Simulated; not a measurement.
The numbers below are computed, except where a source is named.
All-electron atom: Fm+ in [Rn] 5f10 6d1 7s1 7p1 (not the ground configuration).

Code: a radial shooting solver on a logarithmic mesh with Libxc functionals. Model: Dirac Kohn-Sham, PBE, spin-unpolarised, spherical densities, finite nucleus; open shells fill j = l - 1/2 first; Fermi nuclear charge, rms radius 5.89 fm (estimated from 0.836 A^(1/3) + 0.57 fm).

Energy parts (hartree):
total: -34880.3570
kinetic: 44891.7731
electron-nucleus: -92001.1479
Hartree: 12788.9852
exchange-correlation: -559.9674

Orbitals (lengths in bohr, moments of r in powers of bohr):
orbital,occ.,eigenvalue (hartree),<r^4>,<r>,small-component weight
1s1/2,2,-5224.147,1.242e-07,0.01201,1.55e-01
2s1/2,2,-1008.606,0.00001609,0.04948,3.72e-02
2p1/2,2,-976.9994,8.905e-06,0.03950,3.75e-02
2p3/2,4,-762.1626,0.00001968,0.05089,3.05e-02
3s1/2,2,-261.7070,0.0005712,0.1294,1.29e-02
3p1/2,2,-246.8948,0.0004749,0.1208,1.29e-02
3p3/2,4,-196.3241,0.0008437,0.1412,1.08e-02
3d3/2,4,-172.9684,0.0005221,0.1211,1.07e-02
3d5/2,6,-163.2514,0.0006114,0.1270,1.03e-02
4s1/2,2,-70.28837,0.01112,0.2792,4.85e-03
4p1/2,2,-63.36658,0.01105,0.2760,4.75e-03
4p3/2,4,-49.63766,0.01837,0.3147,3.96e-03
4d3/2,4,-38.69692,0.01836,0.3084,3.74e-03
4d5/2,6,-36.25920,0.02098,0.3195,3.55e-03
4f5/2,6,-21.84460,0.01952,0.3022,3.21e-03
4f7/2,8,-21.16746,0.02080,0.3075,3.14e-03
5s1/2,2,-16.68193,0.1809,0.5673,1.68e-03
5p1/2,2,-13.81443,0.2082,0.5839,1.58e-03
5p3/2,4,-10.25346,0.3497,0.6647,1.28e-03
5d3/2,4,-6.04468,0.5331,0.7253,1.07e-03
5d5/2,6,-5.51489,0.6193,0.7526,1.00e-03
5f5/2,6,-0.88760,3.208,1.027,5.65e-04
5f7/2,4,-0.80798,3.683,1.057,5.39e-04
6s1/2,2,-2.80809,4.116,1.232,4.24e-04
6p1/2,2,-1.92719,6.364,1.359,3.46e-04
6p3/2,4,-1.33234,12.74,1.609,2.46e-04
6d3/2,1,-0.40516,77.70,2.390,1.07e-04
6d5/2,0,-0.36730,99.40,2.540,9.39e-05
7s1/2,1,-0.45292,188.7,3.178,6.17e-05
7p1/2,1,-0.29190,425.5,3.865,4.05e-05
7p3/2,0,-0.23337,777.2,4.514,3.05e-05

The highest occupied level is 7p1/2 at -7.943 eV. The configuration is held as typed, so some empty levels lie below it. Summed over all electrons, <r^2> = 80.49 bohr^2, which gives a Langevin (diamagnetic) susceptibility term of -63.8 x 10^-6 cm^3/mol. The density falls to 0.001 e/bohr^3 at r = 4.87 bohr. The electron density at the nucleus is 1.218e+07 e/bohr^3.

Cost: the run behind this took 0.22 s (wall time) on one thread (processor not recorded).
